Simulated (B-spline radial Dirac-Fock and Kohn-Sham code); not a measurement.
Model: Dirac-Fock energy differences between relaxed states, corrected for Breit and QED terms. Program: a radial B-spline solver. The model has no electron correlation.

Q: An atom or ion in its tabulated ground configuration has these computed binding energies (the last is its least bound level). Which is it?

```csv
level,binding energy (eV)
L1,9054.8
L3,7792.0
M2,1847.3
M5,1298.0
N4,170.0
O2,32.68
P1,4.91
```

A: Dy: Z = 66 with 66 electrons, [Xe] 4f10 6s2.

Q: Identify the element and charge state from the binding energies below (tabulated ground configuration; the least bound level is included).

| level | binding energy (eV) |
| --- | --- |
| 1s | 45036.4 |
| 2s | 9717.1 |
| 2p1/2 | 9350.9 |
| 2p3/2 | 8859.4 |
| 3s | 3849.9 |
| 3p | 3650.6 |

A: Pr⁴⁵⁺: Z = 59 with 14 electrons, [Ne] 3s2 3p2. The hydrogen-like estimate √(E/Ry) = 57.5 for the K level lies 1.5 below Z (screening lowers it, relativity raises it); the outermost level, at 3650.6 eV, fixes the charge.

Q: An atom or ion in its tabulated ground configuration has these computed binding energies (the last is its least bound level). Which is it?

| level | binding energy (eV) |
| --- | --- |
| L1 | 29391.0 |
| M1 | 8978.4 |
| M3 | 7170.7 |
| M5 | 6258.3 |
| N2 | 3407.6 |
| N3 | 3003.8 |
| N6,7 | 2223.7 |

A: Fm⁴⁴⁺: Z = 100 with 56 electrons, [Kr] 4d10 4f10.

Q: Identify the element and charge state from the binding energies below (tabulated ground configuration; the least bound level is included).

| level | binding energy (eV) |
| --- | --- |
| L1 | 16614.7 |
| L2 | 15974.1 |
| M1 | 5291.5 |
| M2 | 5009.6 |
| N2 | 2194.5 |
| N3 | 2060.2 |
| N4,5 | 1851.0 |

A: Hg³⁹⁺: Z = 80 with 41 electrons, [Kr] 4d5.
